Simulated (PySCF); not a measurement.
Species: phosphorus bromide difluoride, BrF₂P.
InChI=1S/BrF2P/c1-4(2)3

Method: PySCF, TDDFT CAM-B3LYP/def2-SVPD, vertical, gas phase, core orbitals frozen in the response. Geometry: PBE0-D3(BJ)/def2-SVP; no solvent, vibrations or thermal averaging. The CAM-B3LYP/def2-SVPD calculation is non-relativistic and has no spin–orbit coupling, an omission that weighs most on bromine.

Computed states:

| state | E (eV) | f |
| --- | --- | --- |
| S1 | 6.15 | 0.073 |
| S2 | 6.28 | 0.0010 |
| S3 | 6.47 | 0.025 |
| S4 | 6.77 | 0.111 |
| S5 | 7.17 | 0.0090 |
| S6 | 7.40 | 0.159 |
| S7 | 7.66 | 0.092 |
| S8 | 8.22 | 0.0022 |
| S9 | 8.57 | 0.062 |
| S10 | 8.78 | 0.217 |

Broadening: Gaussians 0.25 eV wide at half height, area fixed by f = 4.319×10⁻⁹ ∫ε dν̃. The cross-section is σ = 3.8235×10⁻²¹ ε cm², given in Mb (10⁻¹⁸ cm²). The width is an assumption, not a result. The curve ends short of the highest state used, and states not computed would add to its high-energy end.

Question: Give the broadened spectrum and its maxima.

Answer: 
(λ (nm), σ (Mb)): (151.5, 0.89), (153.7, 0.35), (155.9, 0.94), (158.0, 8.37), (160.2, 29.68), (162.4, 42.69), (164.6, 48.51), (166.8, 66.59), (168.9, 57.41), (171.1, 25.72), (173.3, 8.17), (175.5, 3.71), (177.7, 7.87), (179.8, 23.48), (182.0, 42.63), (184.2, 42.67), (186.4, 26.00), (188.6, 14.07), (190.7, 11.71), (192.9, 11.09), (195.1, 11.01), (197.3, 16.35), (199.5, 25.99), (201.6, 30.54), (203.8, 25.03), (206.0, 14.18), (208.2, 5.66), (210.4, 1.63), (212.5, 0.37), (214.7, 0.06)

Maxima: 202 nm (6.15 eV), ε about 8000, made up of S1 (99%); 183 nm (6.77 eV), ε about 12000, made up of S4 (100%); 167 nm (7.41 eV), ε about 18000, made up of S6 (96%) (ε in L mol⁻¹ cm⁻¹; maxima over ε = 5, shares over 10%). At its high-energy end, 8.18 eV, the curve is still rising (ε about 230, from S8).

Question: What would ε be at 7.41 eV, the highest of these maxima, with half the width (0.125 eV)?

Answer: About 33800 L mol⁻¹ cm⁻¹ against 17800, a factor of about 1.9; a lone state at its own centre would give exactly 2.

Question: Coming from long wavelengths, where does ε first pass 100 L mol⁻¹ cm⁻¹?

Answer: At about 212 nm (5.84 eV), 0.31 eV below S1.

Question: On this curve, what absorbance would a 10⁻⁴ mol/L sample give at 193 nm over a 1 cm path?

Answer: 193 nm is 6.424 eV, where ε is about 2900 L mol⁻¹ cm⁻¹, so A = ε c l ≈ 0.29 (Beer–Lambert, with the gas-phase spectrum and the assumed width).

The vertical ionisation energy (ΔSCF) is 11.16 eV, 2.38 eV above S10.

Time: 63 s; peak memory 0.50 GiB. Hardware: one thread, Arm Neoverse N1 (aarch64), on a shared host.
